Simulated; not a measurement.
Input (B3LYP-D3(BJ)/def2-TZVP):

Input:
```yaml
crystal:
  periodic: [false, false, false]
  atoms:
    - {symbol: Al, position_ang: [0.21023182, -0.62371443, -0.17407751]}
    - {symbol: O, position_ang: [1.35109411, 0.16543403, -0.96131909]}
    - {symbol: Br, position_ang: [-1.58626021, 0.42843894, 1.18861072]}
basis:
  gaussian:
    orbitals: def2-TZVP
hamiltonian:
  xc: b3lyp
  dispersion: d3bj
total_charge: -1
magnetization: {spin_polarized: true, initial_magnetization: 1}
relax: {f_tol: 0.002, max_steps: 150}
```

Output:

```
Functional definition: B3LYP
integrals: 0.04 GiB planned
823 factors; their error is unknown
mean field: 0.56 GiB planned
mean field evaluation 1: about -78692.0199 eV, gradient 2.8e1 eV
mean field evaluation 2: about -78619.3439 eV, gradient 1.2e2 eV
mean field evaluation 4: about -78695.2048 eV, gradient 6.1e0 eV
mean field evaluation 8: about -78695.3246 eV, gradient 1.7e-1 eV
mean field evaluation 16: about -78695.6844 eV, gradient 3.2e-4 eV
mean field -78695.68440905 eV, -2892.0130601820 hartree, gradient 1.1e-5 eV, S^2 0.753804; 0 other end points of the search recorded, 0 dependent functions left out
the calculation of the forces begins
reference -78695.68460778 eV, -2892.0130674849 hartree; 29, 28 occupied and 87, 88 virtual orbitals, 823 factors
relax step   1: F+E_penalty+E_count = -78695.80233895 eV  Δ(F+E_penalty+E_count) = +0.000e0 eV  max|allowed force component| = 1.256e0 eV/Å  Δτ_max = 0.0000 Å  (35 SCF iters, accepted)
these checks for a lower state are left out or cut short: starts, cluster_reference, orbital_swaps, neighbouring_geometries, increment
integrals: 0.04 GiB planned
823 factors; their error is unknown
mean field: 0.56 GiB planned
mean field -78695.71038847 eV, -2892.0140149080 hartree, gradient 1.7e-5 eV, S^2 0.753827; 0 other end points of the search recorded, 0 dependent functions left out
the calculation of the forces begins
reference -78695.71058599 eV, -2892.0140221665 hartree; 29, 28 occupied and 87, 88 virtual orbitals, 823 factors
relax step   2: F+E_penalty+E_count = -78695.82726562 eV  Δ(F+E_penalty+E_count) = -2.493e-2 eV  max|allowed force component| = 5.651e-1 eV/Å  Δτ_max = 0.0490 Å  (39 SCF iters, accepted)
these checks for a lower state are left out or cut short: starts, cluster_reference, orbital_swaps, neighbouring_geometries, increment
integrals: 0.04 GiB planned
823 factors; their error is unknown
mean field: 0.56 GiB planned
mean field evaluation 32: about -78695.7205 eV, gradient 2.2e-1 eV
mean field -78695.72054353 eV, -2892.0143880994 hartree, gradient 1.6e-5 eV, S^2 0.754172; 0 other end points of the search recorded, 0 dependent functions left out
the calculation of the forces begins
reference -78695.72074173 eV, -2892.0143953833 hartree; 29, 28 occupied and 87, 88 virtual orbitals, 823 factors
relax step   3: F+E_penalty+E_count = -78695.83792886 eV  Δ(F+E_penalty+E_count) = -1.066e-2 eV  max|allowed force component| = 1.098e-1 eV/Å  Δτ_max = 0.0348 Å  (40 SCF iters, accepted)
these checks for a lower state are left out or cut short: starts, cluster_reference, orbital_swaps, neighbouring_geometries, increment
integrals: 0.04 GiB planned
823 factors; their error is unknown
mean field: 0.56 GiB planned
mean field -78695.72089727 eV, -2892.0144010992 hartree, gradient 1.2e-5 eV, S^2 0.754196; 0 other end points of the search recorded, 0 dependent functions left out
the calculation of the forces begins
reference -78695.72109539 eV, -2892.0144083800 hartree; 29, 28 occupied and 87, 88 virtual orbitals, 823 factors
relax step   4: F+E_penalty+E_count = -78695.83821722 eV  Δ(F+E_penalty+E_count) = -2.884e-4 eV  max|allowed force component| = 8.056e-3 eV/Å  Δτ_max = 0.0041 Å  (38 SCF iters, accepted)
these checks for a lower state are left out or cut short: starts, cluster_reference, orbital_swaps, neighbouring_geometries, increment
integrals: 0.04 GiB planned
823 factors; their error is unknown
mean field: 0.56 GiB planned
mean field -78695.72085385 eV, -2892.0143995037 hartree, gradient 1.2e-5 eV, S^2 0.754204; 0 other end points of the search recorded, 0 dependent functions left out
the calculation of the forces begins
reference -78695.72105202 eV, -2892.0144067862 hartree; 29, 28 occupied and 87, 88 virtual orbitals, 823 factors
relax step   5: F+E_penalty+E_count = -78695.83823149 eV  Δ(F+E_penalty+E_count) = -1.427e-5 eV  max|allowed force component| = 4.340e-3 eV/Å  Δτ_max = 0.0022 Å  (39 SCF iters, accepted)
these checks for a lower state are left out or cut short: starts, cluster_reference, orbital_swaps, neighbouring_geometries, increment
integrals: 0.04 GiB planned
823 factors; their error is unknown
mean field: 0.56 GiB planned
mean field -78695.72084527 eV, -2892.0143991882 hartree, gradient 1.2e-5 eV, S^2 0.754200; 0 other end points of the search recorded, 0 dependent functions left out
the calculation of the forces begins
reference -78695.72104344 eV, -2892.0144064707 hartree; 29, 28 occupied and 87, 88 virtual orbitals, 823 factors
relax step   6: F+E_penalty+E_count = -78695.83823326 eV  Δ(F+E_penalty+E_count) = -1.767e-6 eV  max|allowed force component| = 5.274e-5 eV/Å  Δτ_max = 0.0004 Å  (40 SCF iters, accepted)
integrals: 0.04 GiB planned
823 factors; their error is unknown
mean field: 0.56 GiB planned
mean field evaluation 64: about -78695.7208 eV, gradient 2.2e-1 eV
mean field -78695.72084527 eV, -2892.0143991882 hartree, gradient 1.2e-5 eV, S^2 0.754200; 1 other end points of the search recorded, 0 dependent functions left out
the calculation of the forces begins
reference -78695.72104344 eV, -2892.0144064707 hartree; 29, 28 occupied and 87, 88 virtual orbitals, 823 factors
Total energy: -78695.83843143 eV, -2892.0187203998 hartree
Atom 0 at     0.192273    -0.617040    -0.160661 Å, force    -0.000036     0.000052     0.000029 eV/Å
Atom 1 at     1.375707     0.165470    -0.979214 Å, force    -0.000017    -0.000017     0.000011 eV/Å
Atom 2 at    -1.592914     0.421728     1.193089 Å, force     0.000053    -0.000035    -0.000040 eV/Å
Dipole moment:    -0.981596    -0.018652     0.712744 e Å
```
